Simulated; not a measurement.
Calculated with an electronic-structure code (gas phase, PBE0-D4/def2-TZVP geometries, no zero-point term in ΔE). CCSD(T)/CBS is the MP2 limit (def2-TZVPP, def2-QZVPP) plus CCSD(T) − MP2 in def2-TZVPP, frozen cores. Functionals use def2-TZVPP. B3LYP here is the variant with VWN-RPA as its local correlation; programs differ in this. def2 core potentials past Kr. For Ge, In outer-core shells are correlated without core-valence functions, which leaves a few kJ/mol of doubt a bond. Scalar relativity is left out up to krypton. One conformer a species, not always the lowest. Close contacts that the SMILES don't draw, and that count in the energies: In···O 2.48 Å in `OC[CH2][InH2]`.

`OC[CH2][GeH3]` + `FB[O][InH2]` → `FB[O][GeH3]` + `OC[CH2][InH2]`  (redistribution)

| level | ΔE (kJ/mol) |
| --- | --- |
| PBE0-D4 | 23.4 |
| B3LYP-D4 | 22.9 |
| ωB97M-V | 20.4 |
| SCS-MP2/def2-TZVPP | 18.9 |

(1) What does CCSD(T)/CBS give? (An estimate is asked.)

Largest T1 diagnostic among the species: 0.016.

Answers

(1) The program gave: +25.3 kJ/mol. The listed levels differ from it by -1.9, -2.4, -4.9, -6.4 kJ/mol.

From PBE to PBE0 (25 % exact exchange), in def2-TZVPP and without D4, ΔE moves by −3.1 kJ/mol.

CCSD(T)/CBS has its own doubt, a few kJ/mol and more with outer-core shells, so smaller differences from it don't rank the levels.

Wall-clock times of runs on species here (7 to 12 atoms): PBE0-D4/def2-TZVPP single point (4 runs), 2.7 to 5 s each; B97M-V/def2-TZVPP single point (3 runs), 9.1 to 19 s each; PBE0-D4/def2-TZVP relaxation (4 runs), 24 to 68 s each; CCSD(T)/def2-TZVPP single point (4 runs), 1.7 to 4.1 min each. They ran on 2 to 4 threads of various Arm Neoverse processors. The hosts were shared, so the times are rough. The program was a development build.
